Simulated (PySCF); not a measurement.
CH₇B₂P.
Geometry (PBE0-D3(BJ)/def2-SVP, Å), atoms numbered from 1 in this order:
```
atom  x, y, z in Å
B1    -1.5936    0.5587   -0.4986
C2    -0.6410   -0.3290    0.3500
B3     0.6775   -0.4276   -0.4905
P4     2.2277    0.5575   -0.0868
H5    -1.8685    1.6860   -0.1551
H6    -2.0444    0.1447   -1.5425
H7    -0.4909    0.0157    1.3817
H8    -1.0455   -1.3596    0.3120
H9     0.6785   -1.0102   -1.5520
H10    3.2746   -0.3296   -0.4509
H11    2.3294    0.4713    1.3279
```

Computed, not measured: PBE0-D3(BJ)/def2-SVP geometry optimisation, gas phase in PySCF 2.14.0.

Take the most abundant isotopes and a rigid rotor. The values belong to one conformer with, in the numbering `[BH2:1][CH2:2][BH:3][PH2:4]`, H–B1–C2–B3 -109° and 69°, B1–C2–B3–P4 103°, C2–B3–P4–H 146° and 42°.

(1) Give the principal moments of inertia and the rotational constants in MHz.

(2) Classify the top.

(3) Is it planar, by Δ = Ic − Ia − Ib?

(4) Give the other two planar moments, Paa and Pbb, and the rms extents of the mass along the axes.

(5) Which types of transition are allowed, and where do some lines up to J = 4 fall?

(6) Estimate the classical rotational partition function at 50 K, 200 K and 298.15 K.

Answers

(1) Ia = 32.52, Ib = 195.62, Ic = 199.88 u·Å²; 505379 MHz·u·Å²/I gives A = 15543, B = 2584, C = 2528 MHz.

(2) A near-prolate asymmetric top; Ray's κ = -0.992.

(3) Not planar: Δ = Ic − Ia − Ib = -28.25 u·Å². For a rigid frame Δ = −2 Σ m c², so Σ m c² = 14.13 u·Å² lies off the ab plane: 8.98 from hydrogen and 5.15 from heavier atoms. The atom farthest from that plane is 1.60 Å away.

(4) Paa = Σ m a² = (Ib + Ic − Ia)/2 = 181.49 and Pbb = Σ m b² = (Ia + Ic − Ib)/2 = 18.39 u·Å². With the mass M = 72.05 u, the rms extents √(P/M) along a, b and c are 1.59, 0.51, 0.44 Å.

(5) The dipole components are |μa| = 0.28 D, |μb| = 1.29 D, |μc| = 0.78 D. The squared components, which scale the intensities, stand as 0.05 : 1.00 : 0.36 (a : b : c). Some lines, for components of 0.1 D or more:

| type | branch | J(Ka,Kc) | MHz | lower level (cm⁻¹) |
| --- | --- | --- | --- | --- |
| a | Q | 3(1,2) ← 3(1,3) | 331 | 1.451 |
| a | Q | 4(1,3) ← 4(1,4) | 551 | 2.129 |
| a | R | 1(0,1) ← 0(0,0) | 5112 | 0.000 |
| b | R | 4(0,4) ← 3(1,3) | 7624 | 1.451 |
| a | R | 2(1,2) ← 1(1,1) | 10169 | 0.603 |
| c | Q | 4(1,4) ← 4(0,4) | 12713 | 1.705 |
| c | Q | 1(1,1) ← 1(0,1) | 12959 | 0.171 |
| a | R | 3(2,2) ← 2(2,1) | 15336 | 2.244 |
| a | R | 3(1,2) ← 2(1,1) | 15418 | 0.947 |
| a | R | 4(1,4) ← 3(1,3) | 20337 | 1.451 |
| c | R | 2(1,1) ← 1(0,1) | 23293 | 0.171 |
| b | R | 3(1,3) ← 2(0,2) | 28157 | 0.512 |
| c | R | 4(1,3) ← 3(0,3) | 33711 | 1.023 |
| b | Q | 4(2,2) ← 4(1,3) | 38688 | 2.148 |
| b | Q | 3(2,1) ← 3(1,2) | 38796 | 1.462 |
| b | R | 2(2,1) ← 1(1,0) | 49157 | 0.605 |
| c | R | 3(3,0) ← 2(2,0) | 80270 | 2.244 |
| c | R | 3(3,1) ← 2(2,1) | 80270 | 2.244 |
| b | R | 4(3,1) ← 3(2,2) | 85382 | 2.756 |
| b | Q | 4(4,1) ← 4(3,2) | 90908 | 5.604 |
| b | R | 4(4,1) ← 3(3,0) | 111356 | 4.922 |

(6) Point group C1, symmetry number σ = 1; q = (√π/σ)·√((kT/h)³/(ABC)), k/h = 20836.6 MHz/K: 5920 at 50 K, 47300 at 200 K, 86100 at 298.15 K.

No PBE0-D3(BJ)/def2-SVP frequencies stand behind this structure, so it isn't proved a minimum. Constants of a rigid frame at the computed geometry: no zero-point averaging, no centrifugal distortion. Quadrupole hyperfine structure (11B) is left out.

The PBE0-D3(BJ)/def2-SVP geometry optimisation behind this (11 atoms in its input) took 28 s on one thread of Arm Neoverse V1, with a peak memory of 0.39 GiB. The host was shared with other jobs, which can slow a run.
